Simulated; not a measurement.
Geometry (Å), basis aug-cc-pVQZ:
```xyz
3

Br     0.00000     0.00000    -1.76655
B      0.00000     0.00000     0.00000
Br     0.00000     0.00000     1.76655
```

Output of a run of the program:

```
Functional definition: HF
integrals: 0.24 GiB planned
1518 factors; their error is unknown
mean field: 1.46 GiB planned
mean field evaluation 1: about -140663.2649 eV, gradient 1.6e1 eV
mean field evaluation 2: about -140663.8409 eV, gradient 9.1e0 eV
mean field evaluation 4: about -140663.9904 eV, gradient 4.5e-1 eV
mean field evaluation 8: about -140665.8328 eV, gradient 7.9e-1 eV
mean field -140665.83309762 eV, -5169.3740196113 hartree, gradient 1.7e-5 eV, S^2 0.000000; 0 other end points of the search recorded, 0 dependent functions left out
reference -140665.83309762 eV, -5169.3740196113 hartree; 37, 37 occupied and 229, 229 virtual orbitals, 1518 factors
Total energy: -140665.83309762 eV, -5169.3740196113 hartree
```

**Question.** Write an input that produces this run.

**Answer.** Several could match; the one computed here: 
Input:
```yaml
crystal:
  periodic: [false, false, false]
  atoms:
    - {symbol: Br, position_ang: [-0.00000000, -0.00000000, -1.76654860]}
    - {symbol: B, position_ang: [0.00000000, 0.00000000, 0.00000000]}
    - {symbol: Br, position_ang: [0.00000000, 0.00000000, 1.76654860]}
basis:
  gaussian:
    orbitals: aug-cc-pVQZ
hamiltonian:
  xc: hf
total_charge: 1
```
